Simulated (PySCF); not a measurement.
Orbital gap (eV) of eight silicon and germanium compounds: PBE beside r2SCAN, computed with PySCF for isolated molecules in the bases named; differences from unrounded values. The eight are the first of their class met in an unordered collection, after screening for sound electronic states; none was chosen by its value. Each molecule has one DFT geometry for both levels.

```tsv
molecule	basis	r2SCAN	PBE	difference
C₃H₁₀O₂Si, SMILES C[Si@H](OCC)O	def2-TZVP	7.33	6.39	-0.94
4,5-dihydro-1,3-oxazol-2-ylsilane (C3H7NOSi), SMILES [SiH3]C1=NCCO1	def2-TZVP	5.07	4.66	-0.42
C2H9NOSi2, SMILES C=CO[SiH2]N[SiH3]	def2-TZVP	5.27	(withheld)	(withheld)
GeH7NSi, SMILES N[SiH2][GeH3]	def2-TZVPD	5.48	4.78	-0.70
Ge(OH)4 (GeH4O4), SMILES [OH][Ge]([OH])([OH])[OH]	def2-TZVP	7.08	(withheld)	(withheld)
Ge(H)3(Et) (C2H8Ge), SMILES C[CH2][GeH3]	def2-TZVPD	7.51	6.62	-0.90
C2H7FSi2, SMILES F/C=C\[SiH2][SiH3]	def2-TZVP	5.20	(withheld)	(withheld)
C3H9NSi, SMILES N[SiH]1CCC1	def2-TZVP	6.56	5.67	-0.89
```

Problem. What belongs in the gaps? (The exact figures need the calculation; the answer reports its results.)

Solution. 
- C2H9NOSi2, SMILES C=CO[SiH2]N[SiH3], PBE: 4.67
- C2H9NOSi2, SMILES C=CO[SiH2]N[SiH3], difference: -0.60
- Ge(OH)4 (GeH4O4), SMILES [OH][Ge]([OH])([OH])[OH], PBE: 6.14
- Ge(OH)4 (GeH4O4), SMILES [OH][Ge]([OH])([OH])[OH], difference: -0.94
- C2H7FSi2, SMILES F/C=C\[SiH2][SiH3], PBE: 4.79
- C2H7FSi2, SMILES F/C=C\[SiH2][SiH3], difference: -0.41

PBE lies below r2SCAN in 8 and above it in 0 of the eight; the mean signed difference is -0.72 and the largest -0.94 eV.
